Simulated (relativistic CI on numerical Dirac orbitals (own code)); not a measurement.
## Md XXXV: q coefficients and field-shift factors

Computed by Dirac-Coulomb-Breit CI, separate exchange-only KLI orbitals for each configuration, derivatives by finite differences, unscaled Slater integrals, QED left out (own radial code, finite nucleus).

CI space (outside the closed core [Kr] 4d10 4f14): 5s2 5p5, 5s 5p6, 5s2 5p4 5d, 5s 5p5 5d, 5s2 5p4 5f, 5s 5p5 5f. Double excitations out of closed p, d and f shells are left out; levels of such configurations are missing from the list, as are those of other unlisted configurations, and high levels can miss mixing partners.

With x = (α/α₀)² − 1 an excitation energy changes as ω = ω₀ + qx; K = 2q/ω₀ is the relative enhancement. Terms are leading LS components, so labels can repeat. The field-shift factor is F = δν/δ⟨r²⟩ for the transition from the lowest level.

Lowest level 5s2 5p5 2P°_3/2.

```csv
Level,ω₀ (cm⁻¹),q (cm⁻¹),F (GHz/fm²)
5s2 5p5 2P°_1/2,1027975,1.576e+06,-1450
5s2 5p4 5d 4D_3/2,1032261,57560,95.9
5s2 5p4 5d 4D_5/2,1049369,65950,95.2
5s2 5p4 5d 4P_1/2,1053009,68870,50.9
5s2 5p4 5d 2F_7/2,1061941,58950,93
5s2 5p4 5d 2D_3/2,1114477,64040,97.1
5s2 5p4 5d 2F_7/2,1215267,241500,122
5s2 5p4 5d 4F_9/2,1220188,240600,121
5s2 5p4 5d 2P_1/2,1247162,277300,-99.8
5s2 5p4 5d 2D_5/2,1302510,242500,130
5s2 5p4 5d 2P_3/2,1342030,253900,114
5s2 5p4 5d 2D_5/2,1365643,259600,101
5s 5p6 2S_1/2,1787956,1.724e+06,-8260
5s2 5p4 5d 4D_1/2,2031708,1.642e+06,-1380
5s2 5p4 5d 4D_3/2,2062187,1.644e+06,-1350
5s2 5p4 5d 4F_5/2,2084542,1.637e+06,-1350
5s2 5p4 5d 2G_7/2,2091590,1.636e+06,-1350
5s2 5p4 5d 2D_5/2,2190560,1.599e+06,-1300
5s2 5p4 5d 2P_3/2,2192275,1.61e+06,-1300
5s2 5p4 5d 2S_1/2,2195235,1.609e+06,-1890
5s2 5p4 5d 4D_7/2,2228695,1.825e+06,-1320
5s2 5p4 5d 2P_3/2,2256257,1.821e+06,-1310
5s2 5p4 5d 2G_9/2,2265088,1.818e+06,-1320
```

At this charge energies of transitions that change n are usually good to better than 1 %, and those within a shell (Δn = 0) to a few per cent.

Q: Which transition from the lowest level has the largest |K|?

A: 5s2 5p5 2P°_1/2 at 1027975 cm⁻¹, K = 3.07.
